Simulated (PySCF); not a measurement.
Someone meant to run M062X/6-31G* in PySCF on C₄H₉, doublet, at a GFN2-xTB geometry.

Input for PySCF:
```python
from pyscf import gto, scf, dft

mol = gto.Mole()
mol.atom = '''
C    -0.06016925    1.44249996    0.27961936
C    -0.08390750    0.11146501   -0.35429513
C    -1.18381101   -0.77275130    0.22969544
C     1.28739346   -0.58580803   -0.20273367
H     0.49416447    2.24451476   -0.16810711
H    -0.48370750    1.59487803    1.25276322
H    -0.25519959    0.23168623   -1.43397146
H    -1.19933792   -1.74176142   -0.26430121
H    -2.15653417   -0.30392903
H    -1.01611072   -0.93093500    1.29282477
H     1.27651791   -1.54727795   -0.71109000
H     2.07506134    0.02834071   -0.63182061
H     1.50811211   -0.74795018    0.84959330
'''
mol.basis = '6-31g*'
mol.charge = 0
mol.spin = 1
mol.verbose = 4
mol.build()

mf = dft.UKS(mol)
mf.xc = 'm062x'
mf.kernel()
```

It wrote (shortened):

```
Traceback (most recent call last):
  File "input.py", line 23, in <module>
  File "site-packages/pyscf/gto/mole.py", line 2558, in build
  File "site-packages/pyscf/gto/mole.py", line 394, in format_atom
  File "site-packages/pyscf/gto/mole.py", line 394, in <listcomp>
  File "site-packages/pyscf/gto/mole.py", line 372, in str2atm
ValueError: Coordinates error in H    -2.15653417   -0.30392903
```

Task: Why isn't this the intended calculation, and what should change?

Result: The z coordinate of atom 9 was lost. The program stops before any SCF cycle: `ValueError: Coordinates error in H    -2.15653417   -0.30392903`. Mend: give three coordinates.
```diff
 mol.atom = '''
-C    -0.06016925    1.44249996    0.27961936
-C    -0.08390750    0.11146501   -0.35429513
-C    -1.18381101   -0.77275130    0.22969544
-C     1.28739346   -0.58580803   -0.20273367
-H     0.49416447    2.24451476   -0.16810711
-H    -0.48370750    1.59487803    1.25276322
-H    -0.25519959    0.23168623   -1.43397146
-H    -1.19933792   -1.74176142   -0.26430121
-H    -2.15653417   -0.30392903
-H    -1.01611072   -0.93093500    1.29282477
-H     1.27651791   -1.54727795   -0.71109000
-H     2.07506134    0.02834071   -0.63182061
-H     1.50811211   -0.74795018    0.84959330
+    C    -0.060169    1.442500    0.279619
+    C    -0.083907    0.111465   -0.354295
+    C    -1.183811   -0.772751    0.229695
+    C     1.287393   -0.585808   -0.202734
+    H     0.494164    2.244515   -0.168107
+    H    -0.483708    1.594878    1.252763
+    H    -0.255200    0.231686   -1.433971
+    H    -1.199338   -1.741761   -0.264301
+    H    -2.156534   -0.303929    0.100393
+    H    -1.016111   -0.930935    1.292825
+    H     1.276518   -1.547278   -0.711090
+    H     2.075061    0.028341   -0.631821
+    H     1.508112   -0.747950    0.849593
 '''
```
The mended run converges to -157.68454 Eh.
